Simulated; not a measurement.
The numbers below are computed, except where a source is named.
Species: Ag43+. Configuration: [He] 2s2. Code: a radial shooting solver on a logarithmic mesh with Libxc functionals. Model: scalar-relativistic Kohn-Sham, TASK exchange with Perdew-Wang LDA correlation, spin-polarised, spherical densities, finite nucleus; meta-GGA in the generalised Kohn-Sham scheme; Fermi nuclear charge, rms radius 4.5454 fm.

Local quantities along the radius. ELF = 1/(1 + alpha^2) is the electron localisation function; alpha = (tau - tau_W)/tau_unif compares the Pauli kinetic energy density with that of the uniform gas (summed over spins); r v_xc is r times the local exchange-correlation potential of spin up (hartree bohr, multiplicative part alone); -r V(r) is the screened charge that the Kohn-Sham potential of spin up presents (atomic units). tau is taken from the large components.

r (bohr)    ELF       alpha   r v_xc  -r V(r)
0.001717  1.000  0.00007213  -0.2510    47.04
0.002081  1.000  0.00008797  -0.2626    47.01
0.002521  1.000   0.0001101  -0.2785    46.97
0.003055  1.000   0.0001418  -0.2990    46.93
0.003701  1.000   0.0001883  -0.3243    46.88
0.004449  1.000   0.0002550  -0.3532    46.82
0.00539   1.000   0.0003627  -0.3885    46.75
0.006531  1.000   0.0005369  -0.4290    46.67
0.007914  1.000   0.0008307  -0.4743    46.57
0.009513  1.000    0.001322  -0.5213    46.46
0.01153   1.000    0.002266  -0.5720    46.33
0.01397   1.000    0.004140  -0.6191    46.17
0.01692   1.000    0.008153  -0.6493    45.99
0.0205    1.000     0.01755  -0.6283    45.75
0.02465   0.998     0.04042  -0.4954    45.40
0.02986   0.988      0.1092  -0.3241    45.02
0.03618   0.899      0.3355   -1.027    45.51
0.04384   0.446       1.115  -0.3684    44.65
0.0527    0.093       3.123  0.03422    44.06
0.06386   0.047       4.527  -0.2573    44.15
0.07737   0.172       2.196  -0.6909    44.37
0.09375   0.755      0.5699  -0.5923    44.07
0.1136    0.983      0.1305   -1.009    44.30
0.1365    0.999     0.03142   -1.468    44.63
0.1654    1.000    0.007378   -1.289    44.36
0.2005    1.000    0.001763  -0.4572    43.48
0.2429    1.000   0.0004160    1.144    41.86
0.292     1.000  0.00009825    2.209    40.79
0.3538    1.000  0.00001864    1.330    41.67
0.4286    1.000   2.785e-06   0.1970    42.80

On this mesh the ELF has minima near r = 0.064 bohr, which separate the shells.

Time and hardware: the run behind this took 0.09 s of wall time on one thread of Arm Neoverse N1. The host was shared, so the time is rough.
